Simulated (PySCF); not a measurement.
## Substituent chemical shifts

Parent skeleton `[CH:1]#[C:2][CH:3]([CH3:4])[SiH2:5][SiH2:6][PH2:7]`; one hydrogen on atom 5 is replaced by X. Hydrogens on one atom are averaged.

[PySCF 2.14.0 with density-fitted response routines: shieldings: GIAO PBE0/pcSseg-1; GFN2-xTB structure; in vacuum; equivalent nuclei averaged; non-relativistic Hamiltonian; a single conformation]

References, each an isolated molecule treated in the same way: 13C (σ = 186.93 ppm), 29Si (σ = 349.16 ppm), 1H (σ = 31.72 ppm) against TMS; H3PO4 for 31P (σ = 318.38 ppm).

Q: Give δ (ppm) for X = Cl, CH2Cl, CHO, ethynyl, OCHO, CHF2, OCH3, OSiH3, CN.

A: 
```
      X                               SMILES    C1    C2    C3    C4    Si5     Si6      P7  H(C1)  H(C3)
     Cl       C#C[C@@H](C)[Si@@H](Cl)[SiH2]P  77.5  88.9  18.3  18.1   -0.5   -96.4  -321.4   1.55   2.39
  CH2Cl      C#C[C@@H](C)[Si@@H](CCl)[SiH2]P  75.8  91.0  13.9  20.2  -20.6   -98.6  -312.3   1.51   2.20
    CHO       C#C[C@@H](C)[Si@H](C=O)[SiH2]P  77.0  90.0  12.0  21.3  -55.0   -91.3  -309.6   1.62   2.39
ethynyl      C#C[C@@H](C)[Si@@H](C#C)[SiH2]P  76.3  90.6  14.4  20.0  -53.1   -94.6  -315.8   1.56   2.34
   OCHO     C#C[C@@H](C)[Si@@H](OC=O)[SiH2]P  76.4  88.2  16.7  21.0   -5.9   -98.9  -307.5   1.50   2.63
   CHF2    C#C[C@@H](C)[Si@@H]([SiH2]P)C(F)F  77.0  90.5  10.8  19.0  -32.5   -97.5  -314.3   1.69   2.11
   OCH3        C#C[C@@H](C)[Si@H](OC)[SiH2]P  77.8  90.4  16.4  19.0   -2.9  -101.7  -306.2   1.45   2.26
  OSiH3  C#C[C@@H](C)[Si@@H](O[SiH3])[SiH2]P  78.6  91.4  16.8  18.8  -13.7  -103.2  -297.0   1.49   2.35
     CN       C#C[C@@H](C)[Si@H](C#N)[SiH2]P  77.6  89.1  15.0  21.4  -55.2   -91.2  -315.1   1.60   2.21
```

Q: Which position responds most, and to which substituents?

A: Si5: from -55.2 ppm with CN to -0.5 ppm with Cl.

Experimental scales use liquid or dissolved standards, which lie at an offset from isolated H3PO4.

Time and hardware: 9 timed runs behind this (PBE0/pcSseg-1 NMR shielding; inputs of 18 to 22 atoms) took 61 s to 2.3 min of wall time each (median 97 s), on one thread of various Arm Neoverse processors. The hosts were shared, so the times are rough.
